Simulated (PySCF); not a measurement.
# At (astatine, neutral) across methods

[Xe] 4f14 5d10 6s2 6p4 6d1, one real determinant (an excited configuration). Computed with PySCF 2.14 in aug-cc-pVTZ-DK3 (9s8p6d3f, 84 functions), with the spin-free X2C one-electron Hamiltonian (Gaussian nucleus).

```csv
method,E (hartree),mean ε 6p α (eV),mean ε 6p β (eV),mean ε 6d α (eV),Σ⟨r²⟩ (bohr²),⟨S²⟩
LDA,-22857.29,-9.386,-8.190,0.212,87.16,3.752
r2SCAN,-22870.82,-9.702,-8.264,0.150,87.00,3.756
r2SCAN0,-22870.51,-10.841,-9.288,-0.311,86.80,3.756
M06,-22871.05,-10.008,-8.712,-0.108,87.19,3.751
PBE,-22870.99,-9.242,-7.988,0.149,87.25,3.753
UHF,-22864.35183,-13.551,-11.439,-1.446,87.39,3.761
PBE0,-22870.63,-10.516,-9.085,-0.330,86.92,3.754
```

⟨L²⟩ = 8.04 against 12 for a pure F term, so this real determinant mixes terms. Spin-orbit coupling is strong in this species (close to jj coupling), so the high-spin LS determinant is a model state, not a physical level. The outer electron is Rydberg-like, and this basis confines it to a smaller radius and binds it less than a complete one would.

The highest occupied level is positive at LDA, r2SCAN, PBE: only the finite basis holds that electron, which in a density functional comes from self-interaction.
